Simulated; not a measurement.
Neutral flerovium, configuration [Rn] 5f14 6d10 7p2 7d2 (a chosen configuration; the ground configuration is not known).

Method: scalar-relativistic Kohn-Sham, exchange-only r2SCAN, spin-polarised, spherical densities, finite nucleus; open shells are filled with parallel spins first (spin-orbit coupling, left out, can overturn this in heavy ions); meta-GGA in the generalised Kohn-Sham scheme; Fermi nuclear charge, rms radius 6.1 fm (estimated from 0.836 A^(1/3) + 0.57 fm); computed with a radial shooting solver on a logarithmic mesh with Libxc functionals.

Energy parts (Ry):
| part | energy |
|---|---|
| total | -98456.7279 |
| kinetic | 132481.9212 |
| electron-nucleus | -264259.6290 |
| Hartree | 34716.0360 |
| exchange | -1395.0560 |

Orbitals (lengths in bohr, moments of r in powers of bohr; <r^-3> diverges for s and p1/2; r(90%) holds 90 % of the orbital's charge):
| orbital | occ. | eigenvalue (Ry) | <r^-3> | r(90%) | <1/r> | <r> |
|---|---|---|---|---|---|---|
| 1s up | 1 | -14849.55 | - | 0.0181 | 196.4 | 0.009467 |
| 1s down | 1 | -14849.54 | - | 0.0181 | 196.4 | 0.009467 |
| 2s up | 1 | -3054.754 | - | 0.0631 | 46.36 | 0.03978 |
| 2s down | 1 | -3054.754 | - | 0.0631 | 46.36 | 0.03978 |
| 2p up | 3 | -2263.996 | 126800 | 0.0669 | 32.17 | 0.04059 |
| 2p down | 3 | -2263.995 | 126800 | 0.0669 | 32.17 | 0.04059 |
| 3s up | 1 | -824.5895 | - | 0.154 | 16.42 | 0.1041 |
| 3s down | 1 | -824.5887 | - | 0.154 | 16.42 | 0.1041 |
| 3p up | 3 | -613.7863 | 33710 | 0.172 | 12.61 | 0.1145 |
| 3p down | 3 | -613.7856 | 33710 | 0.172 | 12.61 | 0.1145 |
| 3d up | 5 | -490.3328 | 2865 | 0.164 | 11.29 | 0.1060 |
| 3d down | 5 | -490.3321 | 2865 | 0.164 | 11.29 | 0.1060 |
| 4s up | 1 | -239.0789 | - | 0.317 | 7.154 | 0.2221 |
| 4s down | 1 | -239.0774 | - | 0.317 | 7.154 | 0.2221 |
| 4p up | 3 | -170.8206 | 9886 | 0.361 | 5.752 | 0.2507 |
| 4p down | 3 | -170.8192 | 9886 | 0.361 | 5.752 | 0.2507 |
| 4d up | 5 | -123.6843 | 795.2 | 0.381 | 5.128 | 0.2593 |
| 4d down | 5 | -123.6827 | 795.2 | 0.381 | 5.128 | 0.2593 |
| 4f up | 7 | -80.65165 | 186.1 | 0.373 | 4.754 | 0.2459 |
| 4f down | 7 | -80.65017 | 186.1 | 0.373 | 4.754 | 0.2459 |
| 5s up | 1 | -63.85297 | - | 0.616 | 3.374 | 0.4387 |
| 5s down | 1 | -63.84906 | - | 0.616 | 3.374 | 0.4387 |
| 5p up | 3 | -41.22491 | 2824 | 0.719 | 2.742 | 0.5089 |
| 5p down | 3 | -41.22186 | 2824 | 0.719 | 2.742 | 0.5089 |
| 5d up | 5 | -23.88688 | 203.5 | 0.822 | 2.350 | 0.5719 |
| 5d down | 5 | -23.88324 | 203.6 | 0.822 | 2.350 | 0.5719 |
| 6s up | 1 | -12.79856 | - | 1.25 | 1.555 | 0.8874 |
| 6s down | 1 | -12.78871 | - | 1.25 | 1.555 | 0.8877 |
| 5f up | 7 | -8.03502 | 35.87 | 1.01 | 1.926 | 0.6725 |
| 5f down | 7 | -8.02968 | 35.88 | 1.01 | 1.926 | 0.6724 |
| 6p up | 3 | -6.54018 | 589.3 | 1.57 | 1.191 | 1.107 |
| 6p down | 3 | -6.53489 | 588.7 | 1.57 | 1.191 | 1.107 |
| 6d up | 5 | -1.96060 | 27.33 | 2.23 | 0.8555 | 1.511 |
| 6d down | 5 | -1.92789 | 28.19 | 2.17 | 0.8685 | 1.483 |
| 7p up | 2 | -0.66046 | 60.02 | 4.46 | 0.4078 | 3.056 |
| 7p down | 0 | -0.40277 | 70.09 | 4.35 | 0.4268 | 2.961 |
| 7d up | 2 | -0.07196 | 1.148 | 9.53 | 0.2048 | 6.145 |

The highest occupied level is 7d up at -0.979 eV. The configuration is held as typed, so some empty levels lie below it. Summed over all electrons, <r^2> = 161.0 bohr^2, which gives a Langevin (diamagnetic) susceptibility term of -127 x 10^-6 cm^3/mol. The density falls to 0.001 e/bohr^3 at r = 5.66 bohr.

Time and hardware: the run behind this took 0.41 s of wall time on one thread (processor not recorded).
